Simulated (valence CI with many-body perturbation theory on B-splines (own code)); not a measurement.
# Ds39+ in three bases

Computed by valence CI with perturbative core correlation (CI+MBPT): three valence electrons over a frozen Dirac-Fock core [Xe] 4f14, a basis of 7 s, 7 p, 8 d, 6 f, 4 g, 1 h functions for each j, with the one-electron correlation potential Σ1 (screened to all orders), the two-electron term Σ2, the three-electron term Σ3, Breit, model QED; selected single and double excitations, second order for the rest, scaled by the run's own slope (own B-spline code, finite nucleus).

The last digits are not significant, and no measured levels were compared; by estimate large intervals hold to a few tenths of a per cent, small ones and those within an open d or f shell to about a per cent. Only levels of the ground parity were solved; by the run's estimate the other parity begins above the list, which can be wrong where configurations are misplaced.

The reference run has the lowest level (5d3/2^3) J=3/2 and an ionisation energy of 1413.46 eV. Its largest variational space holds 4714 state functions.

Levels are named by their leading jj configuration (3d3/2^4 stands for four electrons in 3d with j = 3/2), which in mixed levels can hold well under half, so a name can repeat and another be missing. Letters in brackets count levels of one name in rising energy.

Changed runs:
A. basis 6 s, 6 p, 5 d, 5 f, 1 g
B. basis 5 s, 5 p, 4 d, 4 f

Excitation energies of the reference run in cm⁻¹, and shifts in cm⁻¹:

```csv
Level,Reference,A,B
(5d3/2^2 5d5/2) J=5/2 [a],270575,-192,-619
(5d3/2^2 5d5/2) J=3/2,283750,-162,-211
(5d3/2^2 5d5/2) J=1/2,297973,-100,+155
(5d3/2^2 5d5/2) J=9/2,297996,-19,+354
(5d3/2^2 5d5/2) J=7/2,298397,-47,+197
(5d3/2^2 5d5/2) J=5/2 [b],357763,+97,+1003
(5d3/2 5d5/2^2) J=7/2 [a],563727,-205,-528
(5d3/2 5d5/2^2) J=9/2,577818,-149,-145
(5d3/2 5d5/2^2) J=3/2 [a],587170,-115,-129
(5d3/2 5d5/2^2) J=1/2,594759,-80,+314
(5d3/2 5d5/2^2) J=5/2 [a],595601,-140,+40
(5d3/2 5d5/2^2) J=11/2,601950,-26,+646
Ionisation energy (eV),1413.46,-0.05,-0.14
```

Timing: 3 timed runs behind this took 50 to 60 s of wall time each, on one thread of Arm Neoverse V1. The hosts were shared, so the times are rough.
